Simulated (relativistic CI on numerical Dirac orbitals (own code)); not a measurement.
Radial parameters of Ds LXVI

Computed by Dirac-Coulomb-Breit CI, orbitals from a KLI potential per configuration, QED by a radiative potential, unscaled Slater integrals (own radial code, finite nucleus).

Slater integrals F^k, G^k are unscaled and averaged over j, outside the closed core [Ar] 3d10; ζ comes from projecting the Hamiltonian with its Breit term on Σ l·s of the shell.

- 4s2 4p6 4d9: ζ(4d) = 444010 cm⁻¹; <r>(4d) = 0.2451, <r^2>(4d) = 0.06892 (bohr units).
- 4s2 4p6 4d8 4f: F^2(4d,4d) = 404060, F^4(4d,4d) = 274990, ζ(4d) = 443660, F^2(4d,4f) = 409670, F^4(4d,4f) = 264880, G^1(4d,4f) = 392310, G^3(4d,4f) = 278350, G^5(4d,4f) = 206920, ζ(4f) = 99616 cm⁻¹; <r>(4d) = 0.2452, <r^2>(4d) = 0.069, <r>(4f) = 0.2242, <r^2>(4f) = 0.05672 (bohr units).
- 4s2 4p5 4d10: ζ(4p) = 4.2127e+06 cm⁻¹; <r>(4p) = 0.2413, <r^2>(4p) = 0.06653 (bohr units).

(1) Give the Racah parameters of the d shell in 4s2 4p6 4d8 4f.

Averages of the first 10 configurations, taken without configuration mixing, which lowers the lowest level and can move excited configurations by several eV; other configurations of the list can lie among them:

```tsv
Configuration	Parity	States	Average energy above the lowest level (eV)
4s2 4p6 4d9	even	10	57.3
4s2 4p6 4d8 4f	odd	630	517.1
4s2 4p5 4d10	odd	6	751.6
4s2 4p5 4d9 4f	even	840	1207.3
4s 4p6 4d10	even	2	1506.8
4s 4p6 4d9 4f	odd	280	1962.6
4s2 4p6 4d8 5s	even	90	1327.0
4s2 4p6 4d7 4f 5s	odd	3360	1785.8
4s2 4p6 4d8 5p	odd	270	1657.9
4s2 4p6 4d8 5d	even	450	1965.8
```

Answers

(1) B = F²/49 − 5F⁴/441 = 5128 cm⁻¹ and C = 35F⁴/441 = 21824 cm⁻¹.

Cost: the run behind this took 1.8 s on one thread of Arm Neoverse V2. The host was shared with other jobs, which can slow a run.
